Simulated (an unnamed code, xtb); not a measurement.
# C6H7FO: 6 structures ranked

6 gas-phase structures of C6H7FO, from a drawn sample of its isomers (lower ones may exist). Each was relaxed with GFN2-xTB; where two conformers were screened, the lower at r2SCAN-D4/def2-SVP is listed:

A. `CC1=C(F)CC=CO1`, a singlet
B. `O=C(/C=C\F)C1CC1`, a singlet
C. `C[C@@H]1C=COC=C1F`, a singlet
D. `C=CC1(C(=O)F)CC1`, a singlet
E. `CC1=C(F)C=CCO1`, a singlet
F. `O=C1C=CC[C@H](F)C1`, a singlet

Q: Which do you expect lowest at r2SCAN-D4/def2-SVP, and how would the others follow?

A: Calculated order at r2SCAN-D4/def2-SVP: F (0.0), D (13.6), A (17.9), C (22.9), E (24.0), B (28.1) kcal/mol.

Energies above the lowest of each column, in kcal/mol; the last columns are at B3LYP/def2-SVP geometries and were run for some of them only (a dash: not run or not comparable):

```json
{"structure": "F", "GFN2-xTB": "0.0", "HF/STO-3G": "0.0", "r2SCAN-D4/def2-SVP": "0.0", "B3LYP/def2-SVP": "0.0", "CCSD(T)/def2-SVP + ΔMP2/def2-TZVPP": "0.0"}
{"structure": "D", "GFN2-xTB": "17.5", "HF/STO-3G": "37.8", "r2SCAN-D4/def2-SVP": "13.6", "B3LYP/def2-SVP": "14.8", "CCSD(T)/def2-SVP + ΔMP2/def2-TZVPP": "15.5"}
{"structure": "A", "GFN2-xTB": "3.0", "HF/STO-3G": "5.7", "r2SCAN-D4/def2-SVP": "17.9", "B3LYP/def2-SVP": "16.6", "CCSD(T)/def2-SVP + ΔMP2/def2-TZVPP": "20.0"}
{"structure": "C", "GFN2-xTB": "5.5", "HF/STO-3G": "10.5", "r2SCAN-D4/def2-SVP": "22.9", "B3LYP/def2-SVP": "–", "CCSD(T)/def2-SVP + ΔMP2/def2-TZVPP": "–"}
{"structure": "E", "GFN2-xTB": "8.1", "HF/STO-3G": "12.2", "r2SCAN-D4/def2-SVP": "24.0", "B3LYP/def2-SVP": "–", "CCSD(T)/def2-SVP + ΔMP2/def2-TZVPP": "–"}
{"structure": "B", "GFN2-xTB": "27.7", "HF/STO-3G": "44.3", "r2SCAN-D4/def2-SVP": "28.1", "B3LYP/def2-SVP": "–", "CCSD(T)/def2-SVP + ΔMP2/def2-TZVPP": "–"}
```

Every level run on F puts it lowest or level with the lowest. Some further structures that were screened fall inside this span and aren't listed. Flexible structures stand in one conformer each, not always the lowest. Frequencies (GFN2-xTB) were run for A, D, F alone. The ΔMP2 step shifts differences by up to 3.2 kcal/mol, which makes them less sure. ΔMP2 is the change of the MP2 energy from the smaller to the larger basis.

Over these structures GFN2-xTB departs from r2SCAN-D4/def2-SVP by 8.6 kcal/mol on average once a common shift is removed. The r2SCAN-D4/def2-SVP energy: about 1.2 s on a shared host (unnamed code).

Hardware used for the timed runs behind this: 4 threads of Intel Xeon Platinum 8375C (Ice Lake). The machines were shared with other jobs. The unnamed code was a development build.
